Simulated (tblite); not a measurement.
H₄As₂F₄Ga₂, singlet, at a GFN2-xTB geometry (such geometries of metal compounds can be far from the true shape); GFN1-xTB (tblite).

tblite was given this input:
```
$ tblite run mol.xyz --method gfn1 --charge 0 --spin 0 --etemp 2000 --json tblite.json --no-restart

# file mol.xyz
12

Ga     1.26531324     1.17305256     0.54146804
Ga    -0.96081441    -1.08955435    -0.41090801
As     0.32204040     3.33058346     0.07443057
H     -0.22281434     3.36374378     1.48172250
H     -0.90975277     2.61474262    -0.38571392
F      2.73892581     0.41405079     1.17682113
F      0.72150626    -0.11475080    -1.06864127
As    -0.84601771    -3.47434229    -0.41827585
H     -1.55210633    -3.47678547     0.91491276
H      0.47260851    -3.35986031     0.28907711
F     -0.19809595    -0.14818381     1.27370445
F     -2.14413035     0.18374569    -0.82638047
```

Output, abridged:

```
xTB calculator
 | screened Coulomb repulsion
 | Coulomb electrostatics
 |  * isotropic Klopman-Ohno-Mataga-Nishimoto electrostatics
 |  * onsite third-order electrostatics
 | DFT-D3(BJ) dispersion correction

halogen bonding energy    0.0000000000000E+00 Eh
repulsion energy          3.7120156223435E-02 Eh
dispersion energy        -5.0367274468499E-03 Eh
number of electrons       4.8000000000000E+01 e
integral cutoff           4.0000000000000E+01 bohr

------------------------------------------------------------
  cycle        total energy    energy error   density error
------------------------------------------------------------
      1     -29.69208483231  -2.9724168E+01   4.3357379E-01
      2     -29.20260031820   4.8948451E-01   5.2124747E-01
      3     -30.31633067930  -1.1137304E+00   1.6626080E-01
      4     -30.32884323948  -1.2512560E-02   7.5442104E-02
      5     -30.29381055496   3.5032685E-02   1.0212999E-01
      6     -30.33718594027  -4.3375385E-02   4.4637301E-02
      7     -30.34482256536  -7.6366251E-03   8.2472554E-03
      8     -30.34508796249  -2.6539713E-04   5.8045873E-04
      9     -30.34508816133  -1.9883630E-07   3.4414834E-04
     10     -30.34508826545  -1.0412493E-07   2.7732427E-04
     11     -30.34508853063  -2.6518057E-07   6.4522107E-05
     12     -30.34508854572  -1.5083348E-08   4.9912509E-06
------------------------------------------------------------

electronic energy        -3.0377171974494E+01 Eh
total energy             -3.0345088545718E+01 Eh

Post processing:
 | Mayer-Wiberg bond orders

[Info] JSON dump of results written to 'tblite.json'
```
